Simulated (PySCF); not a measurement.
Species: Ru(PH3)2(CO)3, C₃H₆O₃P₂Ru (singlet state).
Bonds: Ru1–P2, Ru1–P6, Ru1–C10, Ru1–C12, Ru1–C14, C10–O11, C12–O13, C14–O15. Hydrogens: H3, H4, H5 on P2; H7, H8, H9 on P6.

Theory: PBE0-D3(BJ)/def2-SVP geometry optimisation, gas phase, def2 core potentials past Kr in PySCF.

(1) How far are the bound atoms from Ru1?

(2) List the angles at Ru1.

(3) What is the shape at Ru1?

(4) What are the other bond lengths?

(5) Give some angles away from the centre.

## Answers

(1) 5 atoms: C10 1.913 Å, C12 1.915 Å, C14 1.915 Å, P2 2.313 Å, P6 2.313 Å. The nearest atom not counted as bound is O11, at 3.07 Å (others tie with it).

(2) 
```json
{"angle": "P2–Ru1–P6", "degrees": "180.0", "distance of the outer atoms (Å)": "4.63"}
{"angle": "C12–Ru1–C14", "degrees": "120.8", "distance of the outer atoms (Å)": "3.33"}
{"angle": "C10–Ru1–C14", "degrees": "119.9", "distance of the outer atoms (Å)": "3.31"}
{"angle": "C10–Ru1–C12", "degrees": "119.3", "distance of the outer atoms (Å)": "3.30"}
{"angle": "P6–Ru1–C14", "degrees": "90.1", "distance of the outer atoms (Å)": "3.00"}
{"angle": "P6–Ru1–C12", "degrees": "90.0", "distance of the outer atoms (Å)": "3.00"}
{"angle": "P6–Ru1–C10", "degrees": "90.0", "distance of the outer atoms (Å)": "3.00"}
{"angle": "P2–Ru1–C10", "degrees": "90.0", "distance of the outer atoms (Å)": "3.00"}
{"angle": "P2–Ru1–C12", "degrees": "90.0", "distance of the outer atoms (Å)": "3.00"}
{"angle": "P2–Ru1–C14", "degrees": "89.9", "distance of the outer atoms (Å)": "3.00"}
```

(3) Trigonal bipyramidal: τ5 = (β − α)/60° = 0.99 from the two widest angles, 180.0° and 120.8° (0 for a square pyramid, 1 for a trigonal bipyramid).

(4) C10–O11, C12–O13, C14–O15 1.153 Å. (A selection.)

(5) Ru1–C10–O11 179.9°.

Point group: near D3h, missed by 0.23 Å at most; the miss may be what the optimiser left on a soft mode (D3 holds within 0.08 Å). Charge 0, singlet. No frequency check.

The PBE0-D3(BJ)/def2-SVP geometry optimisation behind this (15 atoms in its input) took 3.7 min of wall time on one thread of Arm Neoverse V1, with a peak memory of 0.99 GiB. The host was shared with other jobs, which can slow a run.
